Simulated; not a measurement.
Reaction (formal exchange of groups at a Ge–O bond): `FC(F)(F)[O][GeH2][Cl]` + `F[SiH2]Cl` → `F[SiH](Cl)[GeH2][Cl]` + `OC(F)(F)F`

Calculated with an electronic-structure code (gas phase, PBE0-D4/def2-TZVP geometries, no zero-point term in ΔE). CCSD(T)/CBS is the MP2 limit (def2-TZVPP, def2-QZVPP) plus CCSD(T) − MP2 in def2-TZVPP, frozen cores. This one scheme is used for every species. DFT in def2-TZVPP. B3LYP here is the variant with VWN-RPA as its local correlation; programs differ in this. For Ge outer-core shells are correlated without core-valence functions, which leaves a few kJ/mol of doubt a bond. Scalar relativity is left out up to krypton. One conformer a species, not always the lowest.

| level | ΔE (eV) |
| --- | --- |
| PBE-D4 | 0.15 |
| B3LYP-D4 | 0.31 |
| ωB97X-V | 0.37 |
| B2PLYP | 0.38 |
| PBE | 0.16 |
| B3LYP | 0.33 |
| SCS-MP2/def2-QZVPP | 0.45 |
| CCSD/CBS(def2) | 0.34 |

(1) What does CCSD(T)/CBS give? (Estimate.)

Largest T1 diagnostic among the species: 0.011.

## Answers

(1) The program gave: +0.33 eV. The listed levels differ from it by -0.18, -0.02, 0.04, 0.05, -0.17, 0.00, 0.12, 0.01 eV.

From PBE to PBE0 (25 % exact exchange), in def2-TZVPP and without D4, ΔE moves by +0.04 eV. In def2-TZVPP, CCSD(T) changes the Hartree–Fock value by −0.15 eV (the triples alone add −0.01 eV) and MP2 changes it by −0.12 eV.

CCSD(T)/CBS has its own doubt, a few kJ/mol and more with outer-core shells, so smaller differences from it don't rank the levels.

Wall times of runs on species here (5 to 9 atoms): PBE-D4/def2-TZVPP single point (4 runs), 1.4 to 4.7 s each on 2 to 4 threads, plus one NVIDIA H100 GPU for one of the runs; PBE0-D4/def2-TZVP vibrational analysis (3 runs), 21 s to 4.3 min each on 2 to 4 threads. The processor was AMD EPYC 7R13 (where recorded). Some hosts and some GPUs were shared, so the times are rough. The program was a development build.
